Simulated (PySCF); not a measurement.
One molecule, a ladder of functionals, a line

Molecule: SMILES FC(F)(F)Br, CBrF3.

Numbering as in the mapped SMILES `[F:1][C:2]([F:3])([F:4])[Br:5]`.

GIAO shieldings (ppm, equivalent atoms averaged) in PySCF on the PBE0-D3(BJ)/def2-SVP geometry, basis pcSseg-2, gas phase, non-relativistic:

| functional | exact exchange (%) | σ(F1/F3/F4) | σ(C2) | σ(Br5) |
| --- | --- | --- | --- | --- |
| BLYP | 0 | 174.8 | 21.4 | 1585.2 |
| BP86 | 0 | 176.3 | 27.5 | 1642.9 |
| PBE | 0 | 175.2 | 27.6 | 1661.4 |
| B3LYP | 20 | 192.3 | 30.4 | 1642.4 |
| mPW1PW91 | 25 | 198.0 | 37.4 | 1717.7 |
| BHandHLYP | 50 | 214.7 | 43.8 | 1728.5 |
| HF | 100 | 247.4 | 66.5 | 1896.6 |

(1) Fit each shielding as a line in the percentage of exact exchange.

(2) What does the line predict for PBE0 (25 %), and what does the run give?

Results:

(1) σ(F1/F3/F4) = 176.8 + 0.72 x (rms 1.8 ppm); σ(C2) = 25.0 + 0.41 x (rms 2.4 ppm); σ(Br5) = 1623.8 + 2.60 x (rms 29.3 ppm). The functionals also differ in their semilocal parts, which the line can't hold; Hartree–Fock has no correlation at all.

(2) σ(F1/F3/F4): 194.8 predicted, 197.0 computed; σ(C2): 35.2 predicted, 38.2 computed; σ(Br5): 1688.8 predicted, 1731.6 computed ppm.

Run times: 8 timed runs behind this (inputs of 5 atoms) took 9.4 to 21 s of wall time each (median 17 s), on one thread of Arm Neoverse V1 (where recorded). For example: HF/pcSseg-2 NMR shielding, 9.4 s; BLYP/pcSseg-2 NMR shielding, 21 s. The times give a sense of scale, and aren't a controlled comparison. Some hosts were shared with other jobs, which can slow a run.
